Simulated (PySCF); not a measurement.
lithium fluoride (FLi), singlet, geometry from GFN2-xTB (such geometries of metal compounds can be far from the true shape).

Input for PySCF:
```python
from pyscf import gto, scf, dft

mol = gto.Mole()
mol.atom = '''
    Li   -0.000000   -0.000000   -1.140433
    F     0.000000    0.000000    0.380144
'''
mol.basis = 'cc-pvtz'
mol.charge = 0
mol.spin = 0
mol.verbose = 4
mol.build()

mf = dft.RKS(mol)
mf.xc = 'blyp'
mf.kernel()
```

Task: What does this run give for the HOMO-LUMO gap, Mulliken (on the basis functions themselves) charges in atom order, HOMO energy, total energy?

Result: 
```yaml
HOMO-LUMO gap: 4.55 eV
Mulliken (on the basis functions themselves) charges in atom order: Li1 0.37, F2 -0.37
HOMO energy: -6.17 eV
total_energy: -107.456433 Ha
```
